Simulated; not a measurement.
Values are calculated unless marked as measured or tabulated.
Es IV, 96 electrons, occupied as [Rn] 5f10. Code: a radial shooting solver on a logarithmic mesh with Libxc functionals. Model: scalar-relativistic Kohn-Sham, SCAN, spin-polarised, spherical densities, finite nucleus; open shells are filled with parallel spins first (spin-orbit coupling, left out, can overturn this in heavy ions); meta-GGA in the generalised Kohn-Sham scheme; Fermi nuclear charge, rms radius 5.85 fm (estimated from 0.836 A^(1/3) + 0.57 fm).

Unscreened Slater integrals over Kohn-Sham orbitals (cm^-1). They are taken over the spin-up orbitals.

integral    value
F0(5f,5f)  184520
F2(5f,5f)   91592
F4(5f,5f)   59813
F6(5f,5f)   43923
F0(5f,6p)  142900
F2(5f,6p)   62101
G2(5f,6p)   39386
G4(5f,6p)   29264
F0(5f,6s)  165850
G3(5f,6s)   50765
F0(6p,6p)  125460
F2(6p,6p)   69072
F0(6p,6s)  137360
G1(6p,6s)   84681
F0(6s,6s)  155500

Derived for the open shells (J is the average intra-shell exchange parameter used in DFT+U). 5f: F4/F2 = 0.653, F6/F2 = 0.480, J = (286 F2 + 195 F4 + 250 F6)/6435 = 7590 cm^-1.

Timing: the calculation behind this took 0.44 s on one thread (processor not recorded).
